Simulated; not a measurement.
Input:
A basis named .json is the Basis Set Exchange file of that set.

Input:
```yaml
crystal:
  periodic: [false, false, false]
  atoms:
    - {symbol: Zr, position_ang: [0.45549064, 0.30104354, -0.20346954]}
    - {symbol: O, position_ang: [-0.63069260, 1.35966071, -1.04649118]}
    - {symbol: Cl, position_ang: [-0.77494616, -1.34817808, 0.97121829]}
basis:
  gaussian:
    orbitals: def2-QZVPP.json
hamiltonian:
  xc: pbe
magnetization: {spin_polarized: true, initial_magnetization: 1}
correlation: {method: rpa, electrons: outside_noble_gas}
```

Q: Predict the final energy.

A: -581.91435 Eh (RPA@PBE/def2-QZVPP). The basis has 208 functions.

The spin state was set by rule; other spins were not relaxed.
